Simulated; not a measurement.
All-electron atom: Nb3+ in [Ar] 3d10 4p6 4d2 5s2 (not the ground configuration).

Calculated with a radial shooting solver on a logarithmic mesh with Libxc functionals: Dirac Kohn-Sham, PBEsol, spin-unpolarised, spherical densities, point nucleus; open shells are shared between the two j in proportion to 2j + 1.

Energy parts (eV):
| part | energy |
|---|---|
| total | -103712.032 |
| kinetic | 107348.128 |
| electron-nucleus | -248778.851 |
| Hartree | 40847.207 |
| exchange-correlation | -3128.516 |

Orbitals (lengths in bohr, moments of r in powers of bohr; <r^-3> diverges for s and p1/2):
orbital	occ.	eigenvalue (eV)	<r>	<r^-3>	small-component weight
1s1/2	2	-18839.40	0.03611	-	2.23e-02
2s1/2	2	-2678.387	0.1578	-	4.55e-03
2p1/2	2	-2462.678	0.1346	-	4.56e-03
2p3/2	4	-2366.975	0.1391	2209	4.41e-03
3s1/2	2	-488.0621	0.4429	-	1.20e-03
3p1/2	2	-406.8404	0.4382	-	1.15e-03
3p3/2	4	-391.2923	0.4487	363.5	1.11e-03
3d3/2	4	-247.7584	0.4297	52.41	9.97e-04
3d5/2	6	-244.8561	0.4331	50.08	9.85e-04
4s1/2	0	-102.1481	1.116	-	2.86e-04
4p1/2	2	-78.4862	1.204	-	2.48e-04
4p3/2	4	-76.0409	1.229	57.46	2.40e-04
4d3/2	0.8	-40.2322	1.535	5.636	1.58e-04
4d5/2	1.2	-39.9254	1.544	5.386	1.56e-04
5s1/2	2	-30.0411	2.591	-	7.13e-05
5p1/2	0	-23.7749	2.919	-	5.85e-05
5p3/2	0	-23.3180	2.966	10.79	5.71e-05

The highest occupied level is 5s1/2 at -30.041 eV. The configuration is held as typed, so some empty levels lie below it. The density falls to 0.001 e/bohr^3 at r = 4.03 bohr. Summed over all electrons, <r^2> = 34.96 bohr^2, which gives a Langevin (diamagnetic) susceptibility term of -27.7 x 10^-6 cm^3/mol.

Run on one thread of a shared host, so times are rough (Arm Neoverse N1): 0.18 s of CPU time, 0.18 s wall, 14 iterations on 2501 mesh points.
